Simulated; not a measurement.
Ionisation ladder of germanium, from Ge to Ge7+. Each ion is in the ground configuration listed by NIST, and IE = E(next ion) - E(this ion). All-electron calculation, scalar-relativistic Kohn-Sham, LDA (Slater exchange, Perdew-Wang correlation), spin-polarised, spherical densities, finite nucleus; open shells are filled with parallel spins first; Fermi nuclear charge, rms radius 4.0742 fm. Program: a radial shooting solver on a logarithmic mesh with Libxc functionals.

| species | configuration | E (hartree) | IE, Delta-SCF (eV) | -e(HOMO) (eV) | HOMO | <r> HOMO (bohr) | IE, NIST (eV) | kind | error (eV) |
|---|---|---|---|---|---|---|---|---|---|
| Ge | [Ar] 3d10 4s2 4p2 | -2095.90891 | 8.034 | 4.470 | 4p up | 2.84 | 7.899 | exp. | +0.134 |
| Ge+ | [Ar] 3d10 4s2 4p1 | -2095.61368 | 15.909 | 11.812 | 4p up | 2.52 | 15.935 | exp. | -0.025 |
| Ge2+ | [Ar] 3d10 4s2 | -2095.02902 | 34.830 | 29.631 | 4s | 1.93 | 34.058 | exp. | +0.772 |
| Ge3+ | [Ar] 3d10 4s1 | -2093.74905 | 47.036 | 41.539 | 4s up | 1.84 | 45.716 | exp. | +1.321 |
| Ge4+ | [Ar] 3d10 | -2092.02050 | 90.982 | 78.389 | 3d | 0.717 | 90.50 | exp. | +0.482 |
| Ge5+ | [Ar] 3d9 | -2088.67699 | 117.61 | 103.96 | 3d down | 0.685 | 115.9 | semi-emp. | +1.7 |
| Ge6+ | [Ar] 3d8 | -2084.35498 | 146.21 | 131.61 | 3d down | 0.658 | 145 | theory | +1.3 |
| Ge7+ | [Ar] 3d7 | -2078.98175 | 176.62 | 161.15 | 3d down | 0.634 | 176 | theory | +0.2 |

Reference values: NIST Atomic Spectra Database (exp. = measured, semi-emp. = semi-empirical, theory = theoretical value adopted there). Errors are taken from the NIST values before rounding. The ionisation energy per charge of the ion left behind rises most, in proportion, at Ge4+ ([Ar] 3d10), from 11.759 to 18.196 eV. Against the entries that are not theoretical the mean signed error is +1.5 % and the largest +2.9 %. Open shells are spherical and high-spin; term and fine-structure splittings are not resolved.

Timing: 9 timed runs behind this took 0.1 to 2.8 s of wall time each (median 0.11 s), on one thread (processor not recorded).
